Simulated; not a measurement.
The numbers below are computed, except where a source is named.
Species: Rn57+. Configuration: [Ar] 3d10 4s1. Level of theory: scalar-relativistic Kohn-Sham, exchange-only LDA, spin-polarised, spherical densities, point nucleus; open shells are filled with parallel spins first (spin-orbit coupling, left out, can overturn this in heavy ions) (a radial shooting solver on a logarithmic mesh with Libxc functionals).

Unscreened Slater integrals over Kohn-Sham orbitals (hartree). They are taken over the spin-up orbitals. Empty in this configuration: 4p.

F0(4s,4s): 2.8513
F0(4s,3d): 3.5599
G2(4s,3d): 0.35233
F0(4s,3p): 3.4948
G1(4s,3p): 0.36698
F0(4s,3s): 3.5007
G0(4s,3s): 0.28097
F0(4s,4p): 2.8058
G1(4s,4p): 1.8792
F0(3d,3d): 6.2054
F2(3d,3d): 3.1861
F4(3d,3d): 2.0557
F0(3d,3p): 5.7948
F2(3d,3p): 2.7858
G1(3d,3p): 3.0182
G3(3d,3p): 2.0053
F0(3d,3s): 5.8288
G2(3d,3s): 2.4176
F0(3d,4p): 3.4887
F2(3d,4p): 1.0398
G1(3d,4p): 0.33719
G3(3d,4p): 0.34431
F0(3p,3p): 5.5590
F2(3p,3p): 2.7764
F0(3p,3s): 5.5779
G1(3p,3s): 3.6453
F0(3p,4p): 3.4260
F2(3p,4p): 1.1088
G0(3p,4p): 0.30486
G2(3p,4p): 0.36609
F0(3s,3s): 5.6087
F0(3s,4p): 3.4278
G1(3s,4p): 0.32969
F0(4p,4p): 2.7647
F2(4p,4p): 1.4275

Run time: the run behind this needed 0.19 s (wall time) on one thread (processor not recorded).
